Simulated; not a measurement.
System: SiH3Se, charge 0, doublet. SiH3Se (SMILES [SiH3][Se], doublet).
B3LYP-D3(BJ)/def2-TZVP minimum from the program:
```
Si
H 1 1.4797
H 1 1.4797 2 109.36
H 1 1.4831 2 109.78 3 -120.50
Se 1 2.2806 2 111.66 3 124.08
```
Charge 0, spin multiplicity 2.

Property: atomisation energy (electronic, to ground-state atoms), in kcal/mol. Open shells are spin-unrestricted; no spin-orbit coupling. Cores are frozen in correlated methods (noble-gas shells, and filled d and f shells in the p block). No relativity. CBS(X,Y): correlation extrapolated as X^-3, Hartree-Fock from the larger set. A bracket is a step between two methods taken in the basis named. Double hybrids freeze cores in their MP2 part. Where a partner has so few electrons that a lower coupled-cluster level is exact, that level stands in.

CCSD(T)/CBS(def2-TZVPP,def2-QZVPP) + [CCSDT(Q) - CCSD(T)]/def2-TZVPP gives 304.3 kcal/mol.

Question: How far off this value is PBE/def2-TZVPD, in which direction, and how far these levels: B3LYP/def2-TZVPD, PBE0/def2-TZVPD, wB97M-V/def2-TZVPD, B2PLYP/def2-TZVPD, CCSD(T)/CBS(def2-TZVPP,def2-QZVPP)?

Answer: PBE gives 299.1 kcal/mol, 5.2 kcal/mol below it. Differences of the others: B3LYP/def2-TZVPD -3.0; PBE0/def2-TZVPD -5.6; wB97M-V/def2-TZVPD -0.7; B2PLYP/def2-TZVPD -6.7; CCSD(T)/CBS(def2-TZVPP,def2-QZVPP) -0.2 kcal/mol.
